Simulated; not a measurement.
Results of a calculation; reference values are marked as such.
The lawrencium ion Lr60+, 43 electrons, occupied as [Kr] 4d7.

Code: a radial shooting solver on a logarithmic mesh with Libxc functionals. Model: Dirac Kohn-Sham, exchange-only PBE, spin-unpolarised, spherical densities, finite nucleus; open shells fill j = l - 1/2 first; Fermi nuclear charge, rms radius 5.95 fm (estimated from 0.836 A^(1/3) + 0.57 fm).

Energy parts (hartree):
| part | energy |
|---|---|
| total | -34889.4007 |
| kinetic | 46769.6119 |
| electron-nucleus | -87768.0412 |
| Hartree | 6558.0442 |
| exchange | -449.0156 |

Orbitals (lengths in bohr, moments of r in powers of bohr; r(max) is where P^2 peaks):
| orbital | occ. | eigenvalue (hartree) | r(max) | <r> | small-component weight |
|---|---|---|---|---|---|
| 1s1/2 | 2 | -5756.397 | 0.006496 | 0.01143 | 1.67e-01 |
| 2s1/2 | 2 | -1224.434 | 0.04045 | 0.04703 | 4.03e-02 |
| 2p1/2 | 2 | -1191.550 | 0.02771 | 0.03732 | 4.06e-02 |
| 2p3/2 | 4 | -940.4058 | 0.03819 | 0.04915 | 3.25e-02 |
| 3s1/2 | 2 | -408.5701 | 0.1147 | 0.1223 | 1.43e-02 |
| 3p1/2 | 2 | -393.4266 | 0.1052 | 0.1139 | 1.43e-02 |
| 3p3/2 | 4 | -332.5448 | 0.1253 | 0.1341 | 1.20e-02 |
| 3d3/2 | 4 | -309.3581 | 0.09537 | 0.1148 | 1.18e-02 |
| 3d5/2 | 6 | -297.8676 | 0.1005 | 0.1205 | 1.13e-02 |
| 4s1/2 | 2 | -186.5278 | 0.2454 | 0.2489 | 6.24e-03 |
| 4p1/2 | 2 | -179.5845 | 0.2394 | 0.2436 | 6.16e-03 |
| 4p3/2 | 4 | -159.5659 | 0.2718 | 0.2742 | 5.37e-03 |
| 4d3/2 | 4 | -149.0950 | 0.2550 | 0.2614 | 5.18e-03 |
| 4d5/2 | 3 | -145.2857 | 0.2633 | 0.2693 | 5.00e-03 |

The highest occupied level is 4d5/2 at -3953.4 eV. Summed over all electrons, <r^2> = 1.513 bohr^2, which gives a Langevin (diamagnetic) susceptibility term of -1.2 x 10^-6 cm^3/mol.

Timing: the run behind this needed 0.09 s of wall time on one thread (processor not recorded).
